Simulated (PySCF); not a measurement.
Input for PySCF:
```python
from pyscf import gto, scf, tdscf

mol = gto.M(
    atom='''
Si    0.06539860   -0.10066120    0.34747042
F    -0.34845040    1.41762779    0.20424052
F     1.31445411   -0.28651835   -0.60242681
F    -1.10322320   -0.91990190   -0.33087686
H     0.31939493   -0.49161106    1.69698253
''',
    basis='6-31+g*',
    verbose=4,
)

mf = scf.RHF(mol)
mf.kernel()
td = mf.TDA()
td.nstates = 5
td.kernel()
td.analyze()
```

What does this run give for the HOMO-LUMO gap, number of basis functions, excitation energies found, HOMO energy?


```
Item                                                      Value
-------------------------  ------------------------------------
HOMO-LUMO gap                                          17.72 eV
number of basis functions                                    78
excitation energies found  12.27, 12.27, 12.68, 13.63, 13.89 eV
HOMO energy                                           -15.94 eV
```
